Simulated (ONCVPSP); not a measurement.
Building the ONCV potential for neptunium (PBE, scalar-relativistic).

Np (Z = 93), optimised norm-conserving Vanderbilt (ONCV), made with ONCVPSP 4.0.1 (PBE, scalar-relativistic). Core [Xe] 4f14 5d10, reference 5f4 6s2 6p6 6d1 7s2. Waves: 6s+7s: rc 2.30 bohr, ncon 4, nbas 7, qcut 5.7 1/bohr, 2 projectors; 6p: rc 2.45 bohr, ncon 3, nbas 6, qcut 6.4 1/bohr, 2 projectors, debl 0.8 Ha; 6d: rc 4.00 bohr, ncon 4, nbas 8, qcut 4.6 1/bohr, 2 projectors, debl 3.4 Ha; 5f: rc 1.75 bohr, ncon 4, nbas 9, qcut 10.7 1/bohr, local. Local part: the f channel. Core correction: polynomial model core, fcfact 0.3.

In the p channel the program set the typed energies aside and used -0.882, 0.250 Ha.

All-electron outer shells of the reference configuration (PBE, scalar-relativistic, ld1.x):

| shell | level (eV) | outermost node (bohr) | outermost maximum (bohr) |
| --- | --- | --- | --- |
| 5d | -104.66 | 0.42 | 0.78 |
| 6s | -49.96 | 0.76 | 1.32 |
| 6p | -23.99 | 0.87 | 1.58 |
| 7s | -4.30 | 1.71 | 3.42 |
| 5f | -4.27 | 0.43 | 1.02 |
| 6d | -2.26 | 1.05 | 2.35 |

**Question.** Does the generator finish with these settings?

**Answer.** Yes, a potential is produced and its reference levels are reproduced.

**Question.** Estimate the cutoffs (Ha) at which the residual kinetic energy of the hardest occupied pseudo-wave falls to 1 and 0.1 mHa per electron.

**Answer.** 41 Ha and 46 Ha.

**Question.** Does the potential have ghost states?

**Answer.** Ghosts flagged at negative energy: s at -159.5 eV, p at -3.9 eV; GHOST(+) flagged for d at 101.1 eV. A true bound ghost makes a file unfit for plane-wave use.

**Question.** Which valence shell sets the plane-wave cutoff?

**Answer.** 5f: 41 Ha for 1 mHa per electron, against 12 Ha for 6p.

Its largest configuration-test error is +58 meV (5f3 6s2 6p6 6d1 7s2). 1 of 4 tests not solved or not reliable.

Time and hardware: the ONCVPSP run behind this took 8.5 s on one thread (processor not recorded).
